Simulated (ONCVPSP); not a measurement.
# PBE ONCV dataset for astatine, scalar-relativistic all-electron reference.

ONCVPSP 4.0.1 was run on this input:

```
# ATOM AND REFERENCE CONFIGURATION
# atsym  z   nc   nv     iexc    psfile
  At 85.00   12    3        4      upf
#
#   n    l    f
    1    0    2.00
    2    0    2.00
    2    1    6.00
    3    0    2.00
    3    1    6.00
    3    2   10.00
    4    0    2.00
    4    1    6.00
    4    2   10.00
    4    3   14.00
    5    0    2.00
    5    1    6.00
    5    2   10.00
    6    0    2.00
    6    1    5.00
#
# PSEUDOPOTENTIAL AND OPTIMIZATION
# lmax
    2
#
#   l,   rc,      ep,       ncon, nbas, qcut
    0    1.45    0.00    4    7    4.20
    1    1.80    0.00    4    8    3.80
    2    1.85    0.00    4    9    9.50
#
# LOCAL POTENTIAL
# lloc, lpopt,  rc(5),   dvloc0
    4    2    1.20    4.00
#
# VANDERBILT-KLEINMAN-BYLANDER PROJECTORs
# l, nproj, debl
    0    2    2.50
    1    2    3.90
    2    2    2.30
#
# MODEL CORE CHARGE
# icmod, fcfact, rcfact
    0    0.00    0.00
#
# LOG DERIVATIVE ANALYSIS
# epsh1, epsh2, depsh
   -3.00    5.00    0.02
#
# OUTPUT GRID
# rlmax, drl
    6.00    0.01
#
# TEST CONFIGURATIONS
# ncnf
    4
# nvcnf
#   n    l    f
    3
    5    2   10.00
    6    0    2.00
    6    1    4.00
#
    3
    5    2   10.00
    6    0    2.00
    6    1    3.00
#
    3
    5    2   10.00
    6    0    2.00
    6    1    2.00
#
    3
    5    2   10.00
    6    0    2.00
    6    1    4.50
#
```

Command:

```bash
oncvpsp.x < At.dat > At.out
```

Output (shortened: citation, most of the input echo, consistency checks and plot data are left out):

```
ONCVPSP  (Optimized Norm-Conservinng Vanderbilt PSeudopotential)
scalar-relativistic version 4.0.1

#   n    l    f        energy (Ha)
    1    0    2.00    -3.5259078E+03
    2    0    2.00    -6.3919968E+02
    2    1    6.00    -5.4342919E+02
    3    0    2.00    -1.5595694E+02
    3    1    6.00    -1.2879705E+02
    3    2   10.00    -1.0241923E+02
    4    0    2.00    -3.6733021E+01
    4    1    6.00    -2.7841904E+01
    4    2   10.00    -1.7958940E+01
    4    3   14.00    -7.1474261E+00
    5    0    2.00    -6.8546712E+00
    5    1    6.00    -4.2933708E+00
    5    2   10.00    -1.4561450E+00
    6    0    2.00    -7.1198927E-01
    6    1    5.00    -2.4501323E-01

Reference configufation results
  iterations    24
  all-electron total energy (Ha)   -2.28679255D+04

Begin loop to  construct optimized pseudo wave functions
and semi-local pseudopoentials for all angular momenta

   Wellstate for l =  0  n =  7
     eigenvalue =   1.7880
     asymptotic potential =   2.2880
     half-point radius =  2.4809

Calculating optimized projector #   1

 for l=   0

    Fraction of norm inside rc  0.203671
    Optimizing pswf for qcut=   4.20 a_B^-1,  ecut=   8.83 Ha

optimize: ERROR ps0norm > uunorm, code will stop
```

The run stopped because the continuity conditions at rc already need more norm inside rc than the all-electron wave has, so norm conservation cannot be met.

The run took about 0.33 s on one core of a shared server CPU.
